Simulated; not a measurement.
Values are calculated unless marked as measured or tabulated.
Cf IV, 95 electrons, occupied as [Rn] 5f8.5 7p0.5 (fractional occupations, a model configuration).

Level of theory: scalar-relativistic Kohn-Sham, XLYP, spin-polarised, spherical densities, finite nucleus; open shells are filled with parallel spins first (spin-orbit coupling, left out, can overturn this in heavy ions); Fermi nuclear charge, rms radius 5.84 fm (estimated from 0.836 A^(1/3) + 0.57 fm) (a radial shooting solver on a logarithmic mesh with Libxc functionals).

Energy parts (hartree):
total: -32914.0274
kinetic: 39788.1513
electron-nucleus: -84193.8586
Hartree: 12023.3076
exchange-correlation: -531.6276

Orbitals (lengths in bohr, moments of r in powers of bohr):
orbital  occ.  eigenvalue (hartree)   <1/r>
1s up       1             -4980.935   138.0
1s down     1             -4980.935   138.0
2s up       1             -955.6862   32.58
2s down     1             -955.6852   32.58
2p up       3             -775.6010   26.21
2p down     3             -775.6000   26.21
3s up       1             -247.0572   11.94
3s down     1             -247.0291   11.94
3p up       3             -197.7869   10.17
3p down     3             -197.7572   10.17
3d up       5             -159.0460   9.355
3d down     5             -159.0225   9.356
4s up       1             -66.11643   5.230
4s down     1             -66.09845   5.229
4p up       3             -50.05814   4.521
4p down     3             -50.04330   4.520
4d up       5             -35.31240   4.080
4d down     5             -35.29580   4.080
4f up       7             -20.21499   3.742
4f down     7             -20.18828   3.742
5s up       1             -16.05715   2.407
5s down     1             -15.97118   2.413
5p up       3             -10.94703   2.054
5p down     3             -10.83729   2.061
5d up       5              -5.95329   1.725
5d down     5              -5.82602   1.730
6s up       1              -3.27942   1.041
6s down     1              -3.17083   1.031
6p up       3              -2.02798  0.8235
6p down     3              -1.95061  0.8092
5f up       7              -1.39572   1.201
5f down   1.5              -1.27333   1.186
7p up     0.5              -0.68567  0.3424
7p down     0              -0.67097  0.3446

The highest occupied level is 7p up at -18.658 eV. The electron density at the nucleus is 1.15e+07 e/bohr^3 (large components only).

Timing: the run behind this needed 0.34 s of wall time on one thread (processor not recorded).
